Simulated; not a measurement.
Input for In(F)(Cl)2(OH2) (Cl2FH2InO), SMILES O.[Cl][In]([Cl])[F] (of its parts, which are bonded in the computed structure), neutral, multiplicity 1, PBE0-D3(BJ)/def2-SVP.

Input:
```yaml
crystal:
  periodic: [false, false, false]
  atoms:
    - {symbol: In, position_ang: [0.12628552, -0.00958538, -0.09110755]}
    - {symbol: F, position_ang: [0.83474347, 1.74144360, -0.79832863]}
    - {symbol: Cl, position_ang: [1.40018275, -0.93392375, 1.56381094]}
    - {symbol: Cl, position_ang: [-1.46822041, -0.99211809, -1.41551304]}
    - {symbol: O, position_ang: [-1.24632029, 1.66161540, 0.98257178]}
    - {symbol: H, position_ang: [-1.98862992, 1.88826987, 0.40876178]}
    - {symbol: H, position_ang: [-0.58484943, 2.35820950, 0.85882685]}
basis:
  gaussian:
    orbitals: def2-SVP
hamiltonian:
  xc: pbe0
  dispersion: d3bj
relax: {f_tol: 0.002, max_steps: 200}
```

Output:

```
WARN dft: RAYON_NUM_THREADS=1 ignored (pool sized by the plan → 1); use --threads N
Functional definition: PBE0
integrals: 0.05 GiB planned
1090 factors; integrals over basis functions are off by at most 2.8e-4 eV
mean field: 0.50 GiB planned
mean field evaluation 1: about -34989.5350 eV, gradient 5.6e1 eV
mean field evaluation 2: about -34979.0279 eV, gradient 9.7e1 eV
mean field evaluation 4: about -34994.9858 eV, gradient 3.7e0 eV
mean field evaluation 8: about -34995.0478 eV, gradient 7.3e-2 eV
mean field evaluation 16: about -34995.0478 eV, gradient 3.2e-5 eV
mean field -34995.04782448 eV, -1286.0442870542 hartree, gradient 3.2e-5 eV, S^2 0.000000; 0 other end points of the search recorded, 0 dependent functions left out
the calculation of the forces begins
reference -34995.04786181 eV, -1286.0442884261 hartree; 37, 37 occupied and 63, 63 virtual orbitals, 1090 factors
relax step   1: F+E_penalty+E_count = -34995.19592232 eV  Δ(F+E_penalty+E_count) = +0.000e0 eV  max|allowed force component| = 1.576e0 eV/Å  Δτ_max = 0.0000 Å  (26 SCF iters, accepted)
these checks for a lower state are left out or cut short: starts, cluster_reference, orbital_swaps, neighbouring_geometries, increment
integrals: 0.05 GiB planned
1090 factors; integrals over basis functions are off by at most 4.2e-4 eV
mean field: 0.50 GiB planned
mean field -34995.13680617 eV, -1286.0475570710 hartree, gradient 1.3e-5 eV, S^2 0.000000; 0 other end points of the search recorded, 0 dependent functions left out
the calculation of the forces begins
reference -34995.13684356 eV, -1286.0475584450 hartree; 37, 37 occupied and 63, 63 virtual orbitals, 1090 factors
relax step   2: F+E_penalty+E_count = -34995.28567721 eV  Δ(F+E_penalty+E_count) = -8.975e-2 eV  max|allowed force component| = 7.441e-1 eV/Å  Δτ_max = 0.1935 Å  (29 SCF iters, accepted)
these checks for a lower state are left out or cut short: starts, cluster_reference, orbital_swaps, neighbouring_geometries, increment
integrals: 0.05 GiB planned
1090 factors; integrals over basis functions are off by at most 5.0e-4 eV
mean field: 0.50 GiB planned
mean field -34995.15707232 eV, -1286.0483018382 hartree, gradient 1.0e-5 eV, S^2 0.000000; 0 other end points of the search recorded, 0 dependent functions left out
the calculation of the forces begins
reference -34995.15710971 eV, -1286.0483032123 hartree; 37, 37 occupied and 63, 63 virtual orbitals, 1090 factors
relax step   3: F+E_penalty+E_count = -34995.30587064 eV  Δ(F+E_penalty+E_count) = -2.019e-2 eV  max|allowed force component| = 8.792e-1 eV/Å  Δτ_max = 0.1950 Å  (29 SCF iters, accepted)
these checks for a lower state are left out or cut short: starts, cluster_reference, orbital_swaps, neighbouring_geometries, increment
integrals: 0.05 GiB planned
1090 factors; integrals over basis functions are off by at most 5.0e-4 eV
mean field: 0.50 GiB planned
mean field evaluation 32: about -34995.1365 eV, gradient 5.3e-3 eV
mean field -34995.17532510 eV, -1286.0489726158 hartree, gradient 1.4e-5 eV, S^2 0.000000; 0 other end points of the search recorded, 0 dependent functions left out
the calculation of the forces begins
reference -34995.17536249 eV, -1286.0489739898 hartree; 37, 37 occupied and 63, 63 virtual orbitals, 1090 factors
relax step   4: F+E_penalty+E_count = -34995.32414153 eV  Δ(F+E_penalty+E_count) = -1.827e-2 eV  max|allowed force component| = 3.656e-1 eV/Å  Δτ_max = 0.0171 Å  (32 SCF iters, accepted)
these checks for a lower state are left out or cut short: starts, cluster_reference, orbital_swaps, neighbouring_geometries, increment
integrals: 0.05 GiB planned
1090 factors; integrals over basis functions are off by at most 5.3e-4 eV
mean field: 0.50 GiB planned
mean field -34995.17953427 eV, -1286.0491272999 hartree, gradient 1.4e-5 eV, S^2 0.000000; 0 other end points of the search recorded, 0 dependent functions left out
the calculation of the forces begins
reference -34995.17957168 eV, -1286.0491286747 hartree; 37, 37 occupied and 63, 63 virtual orbitals, 1090 factors
relax step   5: F+E_penalty+E_count = -34995.32836519 eV  Δ(F+E_penalty+E_count) = -4.224e-3 eV  max|allowed force component| = 7.025e-2 eV/Å  Δτ_max = 0.0266 Å  (31 SCF iters, accepted)
these checks for a lower state are left out or cut short: starts, cluster_reference, orbital_swaps, neighbouring_geometries, increment
integrals: 0.05 GiB planned
1090 factors; integrals over basis functions are off by at most 5.6e-4 eV
mean field: 0.50 GiB planned
mean field -34995.18048352 eV, -1286.0491621840 hartree, gradient 1.5e-5 eV, S^2 0.000000; 0 other end points of the search recorded, 0 dependent functions left out
the calculation of the forces begins
reference -34995.18052092 eV, -1286.0491635584 hartree; 37, 37 occupied and 63, 63 virtual orbitals, 1090 factors
relax step   6: F+E_penalty+E_count = -34995.32930422 eV  Δ(F+E_penalty+E_count) = -9.390e-4 eV  max|allowed force component| = 6.083e-2 eV/Å  Δτ_max = 0.0133 Å  (32 SCF iters, accepted)
these checks for a lower state are left out or cut short: starts, cluster_reference, orbital_swaps, neighbouring_geometries, increment
integrals: 0.05 GiB planned
1090 factors; integrals over basis functions are off by at most 5.9e-4 eV
mean field: 0.50 GiB planned
mean field -34995.18094703 eV, -1286.0491792179 hartree, gradient 1.5e-5 eV, S^2 0.000000; 0 other end points of the search recorded, 0 dependent functions left out
the calculation of the forces begins
reference -34995.18098443 eV, -1286.0491805923 hartree; 37, 37 occupied and 63, 63 virtual orbitals, 1090 factors
relax step   7: F+E_penalty+E_count = -34995.32976688 eV  Δ(F+E_penalty+E_count) = -4.627e-4 eV  max|allowed force component| = 2.950e-2 eV/Å  Δτ_max = 0.0145 Å  (31 SCF iters, accepted)
these checks for a lower state are left out or cut short: starts, cluster_reference, orbital_swaps, neighbouring_geometries, increment
integrals: 0.05 GiB planned
1090 factors; integrals over basis functions are off by at most 6.0e-4 eV
mean field: 0.50 GiB planned
mean field evaluation 64: about -34995.1811 eV, gradient 1.4e-5 eV
mean field -34995.18112863 eV, -1286.0491858914 hartree, gradient 1.4e-5 eV, S^2 0.000000; 0 other end points of the search recorded, 0 dependent functions left out
the calculation of the forces begins
reference -34995.18116602 eV, -1286.0491872656 hartree; 37, 37 occupied and 63, 63 virtual orbitals, 1090 factors
relax step   8: F+E_penalty+E_count = -34995.32989050 eV  Δ(F+E_penalty+E_count) = -1.236e-4 eV  max|allowed force component| = 1.141e-2 eV/Å  Δτ_max = 0.0073 Å  (24 SCF iters, accepted)
these checks for a lower state are left out or cut short: starts, cluster_reference, orbital_swaps, neighbouring_geometries, increment
integrals: 0.05 GiB planned
1090 factors; integrals over basis functions are off by at most 6.1e-4 eV
mean field: 0.50 GiB planned
mean field -34995.18122315 eV, -1286.0491893651 hartree, gradient 1.7e-5 eV, S^2 0.000000; 0 other end points of the search recorded, 0 dependent functions left out
the calculation of the forces begins
reference -34995.18126054 eV, -1286.0491907392 hartree; 37, 37 occupied and 63, 63 virtual orbitals, 1090 factors
relax step   9: F+E_penalty+E_count = -34995.32996546 eV  Δ(F+E_penalty+E_count) = -7.497e-5 eV  max|allowed force component| = 4.829e-3 eV/Å  Δτ_max = 0.0074 Å  (24 SCF iters, accepted)
these checks for a lower state are left out or cut short: starts, cluster_reference, orbital_swaps, neighbouring_geometries, increment
integrals: 0.05 GiB planned
1090 factors; integrals over basis functions are off by at most 6.2e-4 eV
mean field: 0.50 GiB planned
mean field -34995.18129395 eV, -1286.0491919668 hartree, gradient 2.4e-5 eV, S^2 0.000000; 0 other end points of the search recorded, 0 dependent functions left out
the calculation of the forces begins
reference -34995.18133134 eV, -1286.0491933410 hartree; 37, 37 occupied and 63, 63 virtual orbitals, 1090 factors
relax step  10: F+E_penalty+E_count = -34995.32998589 eV  Δ(F+E_penalty+E_count) = -2.042e-5 eV  max|allowed force component| = 2.127e-3 eV/Å  Δτ_max = 0.0047 Å  (24 SCF iters, accepted)
these checks for a lower state are left out or cut short: starts, cluster_reference, orbital_swaps, neighbouring_geometries, increment
integrals: 0.05 GiB planned
1090 factors; integrals over basis functions are off by at most 6.2e-4 eV
mean field: 0.50 GiB planned
mean field -34995.18130865 eV, -1286.0491925070 hartree, gradient 4.2e-5 eV, S^2 0.000000; 0 other end points of the search recorded, 0 dependent functions left out
the calculation of the forces begins
reference -34995.18134605 eV, -1286.0491938813 hartree; 37, 37 occupied and 63, 63 virtual orbitals, 1090 factors
relax step  11: F+E_penalty+E_count = -34995.32998805 eV  Δ(F+E_penalty+E_count) = -2.161e-6 eV  max|allowed force component| = 2.149e-3 eV/Å  Δτ_max = 0.0016 Å  (20 SCF iters, accepted)
these checks for a lower state are left out or cut short: starts, cluster_reference, orbital_swaps, neighbouring_geometries, increment
integrals: 0.05 GiB planned
1090 factors; integrals over basis functions are off by at most 6.2e-4 eV
mean field: 0.50 GiB planned
mean field -34995.18131111 eV, -1286.0491925973 hartree, gradient 1.7e-5 eV, S^2 0.000000; 0 other end points of the search recorded, 0 dependent functions left out
the calculation of the forces begins
reference -34995.18134850 eV, -1286.0491939716 hartree; 37, 37 occupied and 63, 63 virtual orbitals, 1090 factors
relax step  12: F+E_penalty+E_count = -34995.32998836 eV  Δ(F+E_penalty+E_count) = -3.070e-7 eV  max|allowed force component| = 3.305e-4 eV/Å  Δτ_max = 0.0006 Å  (20 SCF iters, accepted)
integrals: 0.05 GiB planned
1090 factors; integrals over basis functions are off by at most 6.2e-4 eV
mean field: 0.50 GiB planned
mean field evaluation 96: about -34995.1813 eV, gradient 2.0e-3 eV
mean field -34995.18131111 eV, -1286.0491925973 hartree, gradient 1.7e-5 eV, S^2 0.000000; 1 other end points of the search recorded, 0 dependent functions left out
the calculation of the forces begins
reference -34995.18134850 eV, -1286.0491939716 hartree; 37, 37 occupied and 63, 63 virtual orbitals, 1090 factors
Total energy: -34995.33002575 eV, -1286.0546577597 hartree
Atom 0 at     0.139099     0.078195    -0.023930 Å, force    -0.000260    -0.000014    -0.000041 eV/Å
Atom 1 at     0.858837     1.808952    -0.677000 Å, force     0.000330     0.000228    -0.000106 eV/Å
Atom 2 at     1.368119    -1.076802     1.569353 Å, force     0.000085    -0.000067     0.000125 eV/Å
Atom 3 at    -1.455176    -0.920603    -1.402840 Å, force    -0.000061    -0.000083    -0.000052 eV/Å
Atom 4 at    -1.146969     1.697556     0.952036 Å, force     0.000029    -0.000157     0.000170 eV/Å
Atom 5 at    -2.055764     1.749516     0.625365 Å, force    -0.000276    -0.000088     0.000062 eV/Å
Atom 6 at    -0.634954     2.377097     0.466038 Å, force     0.000154     0.000181    -0.000158 eV/Å
Dipole moment:    -0.546406     0.428353     0.130087 e Å
```

The calculation finished and met its thresholds.

Cost: very roughly 70 core-seconds.
